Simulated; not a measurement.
Isolated molecules relaxed with PBE0-D4/def2-TZVP; ΔE leaves out vibrations. CCSD(T)/CBS adds triple-zeta CCSD(T) − MP2 to the extrapolated MP2 energy (def2 sets, frozen cores). This one scheme is used for every species. DFT in def2-TZVPP. One conformer a species, not always the lowest.

Consider the substitution at a C–N bond: `COCN` + `BN` → `BNCOC` + NH₃.

```json
{"species": "`COCN`", "PBE0 energy (Eh)": "-210.22740"}
{"species": "`BN`", "PBE0 energy (Eh)": "-81.96498"}
{"species": "`BNCOC`", "PBE0 energy (Eh)": "-235.67550"}
{"species": "NH₃", "PBE0 energy (Eh)": "-56.51575"}
```

Q: Work out ΔE.

A: ΔE = (-235.67550) + (-56.51575) − (-210.22740) − (-81.96498) = 0.00113 Eh = +3.0 kJ/mol. CCSD(T)/CBS gives -1.6 kJ/mol.

Largest T1 diagnostic among the species: 0.012.

Wall times of runs on species here: PBE0-D4/def2-TZVP relaxation (4 runs), 2.4 to 35 s each. They ran on 2 to 4 threads of AMD EPYC 7R13 or Arm Neoverse V1 (where recorded). Some shared hosts; development build.
